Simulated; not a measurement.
Reactions of `BC(C)F`.

Program: an electronic-structure code. Geometries: PBE0-D4/def2-TZVP. ΔE: electronic, gas phase. CCSD(T)/CBS is the MP2 limit (def2-TZVPP, def2-QZVPP) plus CCSD(T) − MP2 in def2-TZVPP, frozen cores. This one scheme is used for every species, atoms too. Open shells (•) are unrestricted, without spin–orbit coupling. Spin–orbit coupling would lower the free atoms: a little for B, C, F. For As, Se outer-core shells are correlated without core-valence functions, so the limit isn't a true one: a few kJ/mol of doubt a bond, and 10 to 20 or more in all where bonds break to atoms. Scalar relativity is left out up to krypton. One conformer a species, not always the lowest. Close contacts that the SMILES don't draw, and that count in the energies: S···B 2.11 Å in `BCS[SiH](F)Cl`.

(1) Order these by ΔE at CCSD(T)/CBS, lowest first. (An estimate is asked.)
A. `BC(C)F` + `BO` → `BOC(C)F` + BH₃
B. `BC(C)F` + `C[AsH][SiH3]` → `B[SiH2][AsH]C` + `CCF`
C. `BC(C)F` + H₂Se → `BC(C)[SeH]` + H–F
D. `BC(C)F` + `CS[SiH](F)Cl` → `BCS[SiH](F)Cl` + `CCF`
E. `BC(C)F` + `O[SiH](O)F` → `BO[SiH](O)F` + `CCF`
F. `BC(C)F` → B• + 2 C• + F• + 6 H•

Largest T1 diagnostic: 0.014, for B•.

## Answers

(1) E (-1.43 eV), C (-0.49 eV), D (-0.36 eV), B (+0.09 eV), A (+0.42 eV), F (+38.45 eV).

Wall times of runs on species here (2 to 12 atoms): PBE0-D4/def2-TZVPP single point (14 runs), 0.15 to 6 s each on 2 to 4 threads; CCSD(T)/def2-TZVPP single point (14 runs), 0.25 s to 6.4 min each on 2 to 4 threads, plus one NVIDIA H100 GPU for one of the runs. They ran on various AMD EPYC and Arm Neoverse processors (where recorded). Some hosts and some GPUs were shared with other jobs. The program was a development build.
